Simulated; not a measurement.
Cost and result for the atomization energy of C₃H₉AlO₂ (`C[CH2][Al]([OH])[O]C`) (15 atoms, 14 bonds).

```csv
atom,x (Å),y (Å),z (Å)
C1,0.729,-1.319,1.250
C2,0.124,-1.620,-0.121
Al3,-0.524,-0.103,-1.159
O4,-1.193,-0.416,-2.686
O5,-0.476,1.507,-0.664
C6,-0.068,2.290,0.413
H7,1.062,-2.229,1.758
H8,0.011,-0.827,1.912
H9,1.597,-0.658,1.175
H10,0.851,-2.151,-0.748
H11,-0.713,-2.322,-0.021
H12,-1.529,0.282,-3.245
H13,0.670,3.031,0.086
H14,-0.922,2.834,0.832
H15,0.383,1.700,1.220
```

Charge 0, multiplicity 1. Geometry: relaxed with PBE0-D4/def2-TZVP. It is one conformer, not always the lowest. Program: an electronic-structure code. All runs use 2 threads of an AMD EPYC 7R13 on a shared host and a share of an NVIDIA H100 80 GB. Times are those of one run each, without the atoms' runs, and a repeat can differ threefold. Electronic energies, without spin–orbit coupling; frozen cores. CCSD(T)/CBS adds CCSD(T) − MP2 in def2-TZVPP to the MP2 limit, and its time is that of the two runs behind it. T1 = 0.011.

CCSD(T)/CBS is a level of theory with its own doubt, some kJ/mol a heavy atom from the limit and from the frozen cores, so smaller differences don't rank the functionals.

```json
{"level": "revPBE-D4/def2-TZVPP", "functions": "323", "wall time": "4.8 s"}
{"level": "CAM-B3LYP-D4/def2-TZVPP", "functions": "323", "wall time": "4.8 s"}
{"level": "PBE-D4/def2-TZVPP (with forces)", "functions": "323", "wall time": "6 s"}
{"level": "r2SCANh-D4/def2-TZVPP", "functions": "323", "wall time": "6 s"}
{"level": "CCSD(T)/def2-SVP", "functions": "133", "wall time": "6 s"}
{"level": "BHLYP-D4/def2-TZVPP", "functions": "323", "wall time": "7 s"}
{"level": "r2SCAN-D4/def2-TZVPP (with forces)", "functions": "323", "wall time": "7 s"}
{"level": "ωB97X-V/def2-TZVPP", "functions": "323", "wall time": "7 s"}
{"level": "B97M-V/def2-TZVPP", "functions": "323", "wall time": "8 s"}
{"level": "MP2/def2-QZVPP", "functions": "625", "wall time": "9 s"}
{"level": "ωB97M-V/def2-TZVPP (with forces)", "functions": "323", "wall time": "13 s"}
{"level": "CCSD(T)/def2-TZVPP", "functions": "323", "wall time": "18 s"}
{"level": "CCSD(T)/CBS(def2)", "functions": "–", "wall time": "27 s"}
```

(1) What atomization energy does each give, and how far from CCSD(T)/CBS? (Best estimate.)

Results:

(1) The program gave:
| level | atomization (kJ/mol) | difference from CCSD(T)/CBS | per bond |
| --- | --- | --- | --- |
| revPBE-D4/def2-TZVPP | 5765.9 | -73.5 | -5.2 |
| CAM-B3LYP-D4/def2-TZVPP | 5854.8 | 15.4 | 1.1 |
| PBE-D4/def2-TZVPP (with forces) | 5907.9 | 68.5 | 4.9 |
| r2SCANh-D4/def2-TZVPP | 5805.6 | -33.8 | -2.4 |
| CCSD(T)/def2-SVP | 5539.3 | -300.1 | -21.4 |
| BHLYP-D4/def2-TZVPP | 5660.6 | -178.8 | -12.8 |
| r2SCAN-D4/def2-TZVPP (with forces) | 5840.2 | 0.8 | 0.1 |
| ωB97X-V/def2-TZVPP | 5829.9 | -9.5 | -0.7 |
| B97M-V/def2-TZVPP | 5828.2 | -11.2 | -0.8 |
| MP2/def2-QZVPP | 5877.6 | 38.2 | 2.7 |
| ωB97M-V/def2-TZVPP (with forces) | 5839.6 | 0.2 | 0.0 |
| CCSD(T)/def2-TZVPP | 5696.0 | -143.4 | -10.2 |
| CCSD(T)/CBS(def2) | 5839.4 | 0.0 | 0.0 |

At CCSD(T), def2-SVP lies −300.0 kJ/mol from the extrapolated value and def2-TZVPP −143.4 kJ/mol: correlation converges slowly with the basis, and small sets miss more of it in the bonded molecule than in its fragments. The D4 term adds +42.5 kJ/mol with B3LYP and +22.9 kJ/mol with PBE0; it sums over pairs of atoms, weighted by their polarisabilities, and B3LYP, whose exchange is more repulsive, gets the larger term. From r2SCAN to r2SCAN0 (25 % exact exchange), in def2-TZVPP and without D4, the atomization energy moves by −85.4 kJ/mol: exact exchange takes away binding that semilocal exchange gives to molecules.

B3LYP here is the variant with VWN-RPA as its local correlation; programs differ in this.
